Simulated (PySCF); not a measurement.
C₃H₆BNO₂, SMILES B1(OC/C1=N\C)O. Atoms are numbered in the order given.

```xyz
13

C     -0.2582    -2.6868     0.0000
N     -0.8911    -1.3872     0.0000
C     -0.1632    -0.3416     0.0000
C      1.3579    -0.0515     0.0000
O      1.1230     1.3986     0.0000
B     -0.2635     1.2410     0.0000
O     -1.2122     2.2033     0.0000
H     -0.6087    -3.2603     0.8851
H      0.8590    -2.6816     0.0000
H     -0.6087    -3.2603    -0.8851
H      1.9180    -0.3640    -0.9083
H      1.9180    -0.3640     0.9083
H     -0.8269     3.0999     0.0000
```

The structure is a stationary point at PBE-D3(BJ)/def2-SVP. The structure was generated by enumeration; whether it is a known compound was not checked. Other conformers were not sampled.

Method: B3LYP/def2-TZVP in PySCF.

ESP charges are fitted to the potential on shells at 1.4 to 2.0 van der Waals radii. Atomic charges (e):

| atom | ESP fit | IAO | meta-Löwdin | Mulliken | Löwdin |
|---|---|---|---|---|---|
| C1 | [?] | -0.29 | -0.22 | -0.21 | -0.33 |
| N2 | -0.55 | -0.24 | -0.21 | -0.15 | 0.13 |
| C3 | 0.37 | 0.00 | 0.01 | -0.12 | -0.16 |
| C4 | 0.15 | -0.08 | -0.02 | -0.01 | -0.18 |
| O5 | [?] | -0.47 | -0.43 | -0.35 | 0.31 |
| B6 | [?] | 0.51 | 0.44 | 0.35 | -0.80 |
| O7 | [?] | -0.52 | -0.49 | -0.39 | 0.21 |
| H8 | 0.09 | 0.15 | 0.13 | 0.13 | 0.12 |
| H9 | -0.02 | 0.10 | 0.08 | 0.08 | 0.10 |
| H10 | 0.09 | 0.15 | 0.13 | 0.13 | 0.12 |
| H11 | 0.05 | 0.14 | 0.12 | 0.11 | 0.13 |
| H12 | 0.05 | 0.14 | 0.12 | 0.11 | 0.13 |
| H13 | [?] | 0.37 | 0.36 | 0.33 | 0.22 |

### Question
Complete the blanks. (Estimate from the structure and the level; the computed values follow.)

### Answer

- C1, ESP fit: 0.03
- O5, ESP fit: -0.48
- B6, ESP fit: 0.42
- O7, ESP fit: -0.65
- H13, ESP fit: 0.47

### Question
Give the Mayer and Wiberg (Löwdin basis) orders of the bonds. (The exact figures need the calculation; the answer reports its results.)

### Answer

| bond | Mayer | Wiberg |
|---|---|---|
| C1–N2 | 0.93 | 1.39 |
| N2–C3 | 1.95 | 2.21 |
| C3–C4 | 0.96 | 1.09 |
| C4–O5 | 0.95 | 1.26 |
| C3–B6 | 1.04 | 1.06 |
| O5–B6 | 1.19 | 1.75 |
| B6–O7 | 1.36 | 2.04 |
| C1–H8 | 0.96 | 0.91 |
| C1–H9 | 0.95 | 0.91 |
| C1–H10 | 0.96 | 0.91 |
| C4–H11 | 0.93 | 0.89 |
| C4–H12 | 0.93 | 0.89 |
| O7–H13 | 0.86 | 0.93 |
